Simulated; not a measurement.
One start relaxed at several levels (unnamed code in def2-TZVP with def2 ECPs; the program runs unrestricted): TaI4, multiplicity 2.

```xyz
5

Ta    -0.0042    -0.0078    -0.0041
I      2.1494    -0.6349    -1.5281
I      0.7730     0.3971     2.5588
I     -1.1479     2.2684    -0.9663
I     -1.7704    -2.0228    -0.0603
```
Charge 0, spin multiplicity 2.

Bonds are judged by distance (1.2 times the sum of covalent radii, 1.32 for bridging hydrogen, 1.5 where pieces are held stiffly; atoms across a flat four-ring of two O, N, S or halogen bridges, and doubly bridged s-block atoms, are not joined).

The multiplicity alone is fixed; the levels may sit in different spatial states.

| level | first stationary point | lowering from it (kcal/mol) | final structure | point group | I–Ta bonds (Å) | lowest mode (cm⁻¹) | rough cost (core-s, shared machine) |
|---|---|---|---|---|---|---|---|
| PBE | very flat minimum (lowest mode 2 cm⁻¹; its symmetry is not resolved) | 0.0 | same bonds, tetrahedral | D2d | 2.640 | 2 | 1000 |
| r2SCAN | minimum | 0.0 | same bonds, tetrahedral | D2d | 2.635 | 34 | 3000 |
| B3LYP (VWN5) | minimum | 0.0 | same bonds, tetrahedral | D2d | 2.654 | 31 | 3000 |
| PBE0 | minimum | 0.0 | same bonds, tetrahedral | D2d | 2.626 to 2.627 | 34 | 3000 |

No other multiplicity that converged ends lower. At the end point <S²> = 0.76. Spin–orbit coupling is left out, which matters for heavy atoms.
